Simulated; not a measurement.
Valence configurations of Rf3+ (all share [Rn]). All-electron calculation, scalar-relativistic Kohn-Sham, PBE, spin-polarised, spherical densities, point nucleus; open shells are filled with parallel spins first (spin-orbit coupling, left out, can overturn this in heavy ions). Program: a radial shooting solver on a logarithmic mesh with Libxc functionals. Energies are relative to 5f14 7s1; eigenvalues in eV for spin up.

\begin{tabular}{lrrrrrr}
valence & E (eV) & moment (Bohr magnetons) & e(5f) & e(6d) & e(7p) & e(7s) \\ \hline
5f14 7s1 & 0.000 & 1 & -45.928 & - & - & -28.499 \\
5f13 7s2 & 20.841 & 1 & -54.078 & - & - & -30.154 \\
5f14 7p1 & 8.840 & 1 & -47.736 & - & -20.681 & - \\
5f14 6d1 & 1.445 & 1 & -43.966 & -25.892 & - & - \\
5f13 6d1 7s1 & 20.311 & 3 & -51.972 & -29.291 & - & -29.837 \\
5f12 7p3 & 76.604 & 5 & -67.624 & - & -25.171 & - \\
5f14 6d0.5 7s0.5 & 0.696 & 1 & -44.941 & -26.516 & - & -27.964 \\
5f12 6d2 7p1 & 53.734 & 5 & -59.814 & -32.576 & -21.982 & - \\
5f13.5 7s1.5 & 9.786 & 1 & -49.966 & - & - & -29.340 \\
5f13.5 7s0.5 7p1 & 18.591 & 2 & -51.763 & - & -21.444 & -30.694 \\
\end{tabular}

NIST lists [Rn] 5f14 7s1 as the ground configuration; this level of theory agrees among the configurations tried. The energies are those of spherical high-spin densities, not of single terms.

Run times: 10 timed runs behind this needed 0.38 to 0.4 s of wall time each (median 0.39 s), on one thread of Arm Neoverse V2. The hosts were shared, so the times are rough.
